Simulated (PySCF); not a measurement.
## Correlation energy of Po⁶⁸⁺ (polonium, charge +68)

[Ne] 3s2 3p4, high-spin 3P determinant. Computed with PySCF 2.14 in an uncontracted even-tempered set (16 s from 20 bohr⁻², ratio 2.5; 10 p from 26 bohr⁻², ratio 2.5; 4 d from 110 bohr⁻², ratio 2.7; 4 f from 160 bohr⁻², ratio 2.7), with no relativity, point nucleus. Frozen: 1s2; 14 electrons correlated; the 17 highest virtual orbitals of each spin left out.

```csv
level,correlation energy (mhartree)
CCSD,-565.29
(T),-0.58
CCSD(T),-565.87
```

Diagnostics: T1 = 0.00032, D1 = 0.0015, largest double amplitude 0.015.

A non-relativistic calculation at this Z misses sizeable relativistic shifts. Spin-orbit coupling is strong in this species (close to jj coupling), so the high-spin LS determinant is a model state, not a physical level.

Cost of the coupled-cluster step: about 30 core-seconds, for 14 correlated electrons.

Iterations:

```
CC2 = 0
CCSD nocc = (np.int64(8), np.int64(6)), nmo = (76, 76)
frozen orbitals [[0, 77, 78, 79, 80, 81, 82, 83, 84, 85, 86, 87, 88, 89, 90, 91, 92, 93], [0, 77, 78, 79, 80, 81, 82, 83, 84, 85, 86, 87, 88, 89, 90, 91, 92, 93]]
max_cycle = 100
direct = 0
conv_tol = 1e-08
conv_tol_normt = 1e-06
diis_space = 8
diis_start_cycle = 0
Init t2, MP2 energy = -0.5509712784548
Init E_corr(UCCSD) = -0.550971278454923
cycle = 1  E_corr(UCCSD) = -0.562941702938989  dE = -0.0119704245  norm(t1,t2) = 0.00593623
cycle = 2  E_corr(UCCSD) = -0.564890564145107  dE = -0.00194886121  norm(t1,t2) = 0.0010769
cycle = 3  E_corr(UCCSD) = -0.565291741441234  dE = -0.000401177296  norm(t1,t2) = 0.000206755
cycle = 4  E_corr(UCCSD) = -0.565288162602397  dE = 3.57883884e-06  norm(t1,t2) = 5.89341e-06
cycle = 5  E_corr(UCCSD) = -0.565288214779409  dE = -5.21770125e-08  norm(t1,t2) = 3.09309e-07
cycle = 6  E_corr(UCCSD) = -0.565288216858316  dE = -2.07890682e-09  norm(t1,t2) = 1.11513e-08
UCCSD converged
E(UCCSD) = -15226.13777050236  E_corr = -0.5652882168583161
UCCSD(T) correction = -0.000581957725802837
```

At this charge a non-relativistic calculation is a model, useful for the Z dependence of the correlation energy.

Spin-orbit coupling is strong in this species, so the high-spin LS determinant is a model state.
